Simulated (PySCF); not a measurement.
GaH3S3. Atoms are numbered in the order given.

```xyz
7

Ga    -0.0069    -0.0020     0.0000
S     -1.4279     1.6979     0.0000
H     -0.4267     2.6231     0.0000
S      2.1790     0.4042     0.0000
H      2.5166    -0.9159     0.0000
S     -0.8886    -2.0389     0.0000
H      0.3257    -2.6572     0.0000
```
Charge 0, spin multiplicity 1.

Coordinates come from a PBE-D3(BJ)/def2-SVP optimisation. The structure was generated by enumeration; whether it is a known compound was not checked. The values are those of a single conformer.

These are PySCF with B3LYP/def2-TZVP values and carry that method's errors.

Atomic charges (e):

```json
[
 {"atom": "Ga1", "IAO": "0.52", "meta-Löwdin": "…"},
 {"atom": "S2", "IAO": "-0.27", "meta-Löwdin": "…"},
 {"atom": "H3", "IAO": "0.10", "meta-Löwdin": "…"},
 {"atom": "S4", "IAO": "-0.28", "meta-Löwdin": "…"},
 {"atom": "H5", "IAO": "0.10", "meta-Löwdin": "…"},
 {"atom": "S6", "IAO": "-0.27", "meta-Löwdin": "…"},
 {"atom": "H7", "IAO": "0.10", "meta-Löwdin": "…"}
]
```

Q: Some entries are withheld; supply them. (The exact figures need the calculation; the answer reports its results.)

A: 
- Ga1, meta-Löwdin: 0.44
- S2, meta-Löwdin: -0.25
- H3, meta-Löwdin: 0.11
- S4, meta-Löwdin: -0.26
- H5, meta-Löwdin: 0.11
- S6, meta-Löwdin: -0.25
- H7, meta-Löwdin: 0.10
